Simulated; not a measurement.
Reaction (substitution at a C–C bond): `C/C=[CH]/[AlH2]` + `[OH][Ge][SH]` → `C[S][Ge][OH]` + `C=[CH][AlH2]`

Gas-phase electronic energies from the program, PBE0-D4/def2-TZVP geometries. CCSD(T)/CBS adds triple-zeta CCSD(T) − MP2 to the extrapolated MP2 energy (def2 sets, frozen cores). DFT in def2-TZVPP. B3LYP here is the variant with VWN-RPA as its local correlation; programs differ in this. For Ge outer-core shells are correlated without core-valence functions, which leaves a few kJ/mol of doubt a bond. Scalar relativity is left out up to krypton. Each species was taken in one conformer, which may not be the lowest.

`C/C=[CH]/[AlH2]`:

```xyz
11

C     0.456    0.776    1.679
C    -0.196    0.185    0.477
C     0.421   -0.233   -0.637
Al   -0.615   -0.970   -2.088
H     0.234    0.182    2.571
H     0.070    1.781    1.875
H     1.540    0.835    1.559
H    -1.283    0.099    0.542
H     1.507   -0.127   -0.657
H    -2.190   -1.051   -1.885
H     0.056   -1.479   -3.435
```

`[OH][Ge][SH]`:

Cartesian coordinates in Å:
```
O 1.350 -1.009 -0.374
Ge 0.882 0.460 0.521
S -1.317 0.453 0.002
H 0.658 -1.473 -0.854
H -1.573 1.568 0.705
```

`C[S][Ge][OH]`:

```xyz
8

C    -0.422   -1.357   -0.687
S     0.785   -0.121   -0.136
Ge   -0.581    1.386    0.795
O     0.648    2.572    1.317
H    -0.347   -1.474   -1.767
H    -0.206   -2.309   -0.205
H    -1.440   -1.054   -0.434
H     1.564    2.357    1.118
```

`C=[CH][AlH2]`:

```xyz
8

C     0.901   -0.247   -1.017
C     0.647    0.083    0.253
Al   -1.189    0.199    0.863
H     0.101   -0.455   -1.725
H     1.910   -0.328   -1.418
H     1.509    0.274    0.893
H    -1.558    0.584    2.359
H    -2.320   -0.110   -0.209
```

| level | ΔE (kcal/mol) | difference from CCSD(T)/CBS |
| --- | --- | --- |
| PBE0-D4 | 7.6 | 1.0 |
| B3LYP-D4 | 7.1 | 0.5 |
| ωB97M-V | 7.4 | 0.8 |
| B2PLYP | 7.3 | 0.7 |
| PBE | 7.4 | 0.8 |
| r2SCAN | 7.7 | 1.1 |
| B3LYP | 7.6 | 1.0 |
| HF/def2-TZVPP | 8.1 | 1.5 |
| MP2/def2-TZVPP | 7.1 | 0.5 |
| SCS-MP2/def2-TZVPP | 7.0 | 0.4 |
| CCSD/def2-TZVPP | 7.6 | 1.0 |
| CCSD(T)/def2-TZVPP | 7.2 | 0.6 |
| HF/def2-QZVPP | 8.1 | 1.5 |
| SCS-MP2/def2-QZVPP | 6.7 | 0.1 |
| MP2/CBS(def2) | 6.5 | -0.1 |
| CCSD/CBS(def2) | 7.0 | 0.4 |
| CCSD(T)/CBS | 6.6 | 0 |

Largest T1 diagnostic among the species: 0.015.

In def2-TZVPP, CCSD(T) changes the Hartree–Fock value by −0.8 kcal/mol (the triples alone add −0.4 kcal/mol) and MP2 changes it by −1.0 kcal/mol.

CCSD(T)/CBS has its own doubt, a few kJ/mol and more with outer-core shells, so smaller differences from it don't rank the levels.

Wall times of runs on species here (5 to 11 atoms): PBE0-D4/def2-TZVPP single point (4 runs), 2.2 to 7.5 s each on 2 threads; B97M-V/def2-TZVPP single point (3 runs), 6.5 to 12 s each on 2 threads; wB97M-V/def2-TZVPP single point (4 runs), 8 to 20 s each on 2 threads; MP2/def2-QZVPP single point (3 runs), 10 to 22 s each on 2 threads; PBE0-D4/def2-TZVP relaxation (4 runs), 20 to 32 s each on 2 threads, plus one NVIDIA H100 GPU for one of the runs; PBE0-D4/def2-TZVP vibrational analysis (3 runs), 52 s to 2.5 min each on 2 threads. They ran on AMD EPYC 7R13 or Arm Neoverse V2 (where recorded). Some hosts and some GPUs were shared, and the program was a development build.
